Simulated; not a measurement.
C$_{3}$H$_{9}$BClFZn, singlet: at the end structure of a reaction step.

The input file, in.yaml:

```yaml
crystal:
  periodic: [false, false, false]
  atoms:
    - {symbol: B, position_ang: [-1.055781, 0.474709, -0.239982]}
    - {symbol: C, position_ang: [2.042991, -0.839459, 0.515346]}
    - {symbol: C, position_ang: [-0.741293, 0.625295, -1.755226]}
    - {symbol: C, position_ang: [-1.852566, -0.697660, 0.398958]}
    - {symbol: Zn, position_ang: [2.118503, 0.778058, 1.550494]}
    - {symbol: Cl, position_ang: [-0.568723, 1.815754, 0.835351]}
    - {symbol: F, position_ang: [2.381119, 2.197779, 2.558424]}
    - {symbol: H, position_ang: [2.959585, -1.421819, 0.622379]}
    - {symbol: H, position_ang: [1.909081, -0.605313, -0.543045]}
    - {symbol: H, position_ang: [1.205046, -1.459129, 0.842305]}
    - {symbol: H, position_ang: [-1.590345, 1.155381, -2.210104]}
    - {symbol: H, position_ang: [0.142242, 1.230771, -1.962732]}
    - {symbol: H, position_ang: [-0.662786, -0.334853, -2.269132]}
    - {symbol: H, position_ang: [-2.915725, -0.419056, 0.370364]}
    - {symbol: H, position_ang: [-1.611875, -0.871118, 1.448893]}
    - {symbol: H, position_ang: [-1.759574, -1.629541, -0.162292]}
basis:
  gaussian: {orbitals: def2-TZVPP}
hamiltonian: {xc: lda}
```

Command:

```bash
dft run in.yaml --threads 4 --pin off --events-out ev --progress --plain --max-ram 66560MiB --backend cuda --devices 0, --max-vram 37GiB
```

What the program printed:

```
Functional definition: SPW92
  name "SPW92"
  cite "Dirac, Proc. Camb. Phil. Soc. 26, 376 (1930) doi:10.1017/S0305004100016108"
  cite "Slater, Phys. Rev. 81, 385 (1951) doi:10.1103/PhysRev.81.385"
  cite "Perdew & Wang, Phys. Rev. B 45, 13244 (1992) doi:10.1103/PhysRevB.45.13244"
  exchange = slater_x
  correlation = pw_c
2189 factors; their error is unknown
mean field evaluation 1: about -67389.6761 eV, gradient 1.4e2 eV
mean field evaluation 2: about -67290.8525 eV, gradient 2.7e2 eV
mean field evaluation 4: about -67422.0414 eV, gradient 3.4e1 eV
mean field evaluation 8: about -67423.9524 eV, gradient 3.8e-1 eV
mean field evaluation 16: about -67423.9113 eV, gradient 1.7e-3 eV
mean field -67423.91134261 eV, -2477.7830402725 hartree, gradient 5.2e-5 eV, S^2 0.000000; 0 other end points of the search recorded, 0 dependent functions left out
reference -67423.91139924 eV, -2477.7830423537 hartree; 44, 44 occupied and 343, 343 virtual orbitals, 2189 factors
Total energy: -67423.91139924 eV, -2477.7830423537 hartree
```

The lines “mean field evaluation” count trial sets of orbitals through the whole run, from several starts and some on an approximate energy, so they need not fall steadily or lie above the final value.

Hardware: 4 CPU threads of an AMD EPYC 7R13 and a share of one NVIDIA H100, shared host. Wall time 4.3 s; peak host memory 0.93 GiB.
